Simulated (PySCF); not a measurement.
# Two-component Hartree-Fock for Hs⁹⁰⁺ (hassium, charge +90)

Start: [Ar]. Calculated with PySCF 2.14 in an uncontracted even-tempered set (16 s from 15 bohr⁻², ratio 2.6; 15 p from 19 bohr⁻², ratio 2.6; 5 d from 20 bohr⁻², ratio 2.8; 3 f from 280 bohr⁻², ratio 2.8): generalised Hartree-Fock with the X2C-1e Hamiltonian and a Gaussian nucleus; spin-orbit coupling (SO) screened by Boettger's factors.

| spinor shell | electrons | ε, screened SO (eV) | weight of nominal j (screened SO) | rms radius, screened SO (bohr) |
| --- | --- | --- | --- | --- |
| 1s1/2 | 2 | -183050.2 | 1.000 | 0.0116 |
| 2s1/2 | 2 | -43650.5 | 1.000 | 0.0472 |
| 2p1/2 | 2 | -42673.9 | 1.000 | 0.0387 |
| 2p3/2 | 4 | -33747.7 | 1.000 | 0.0502 |
| 3s1/2 | 2 | -17043.9 | 1.000 | 0.117 |
| 3p1/2 | 2 | -16643.0 | 1.000 | 0.109 |
| 3p3/2 | 4 | -14229.9 | 1.000 | 0.129 |

```csv
quantity,screened SO
E (hartree),-31586.35723
M_J,0
⟨J²⟩,0.000
⟨L²⟩,0.356
⟨S²⟩,0.356
```

Breit and QED terms are absent; they matter most for the inner s and p1/2 levels.

Densities and radii are taken from the X2C orbitals without a picture-change correction, which distorts them close to the nucleus.
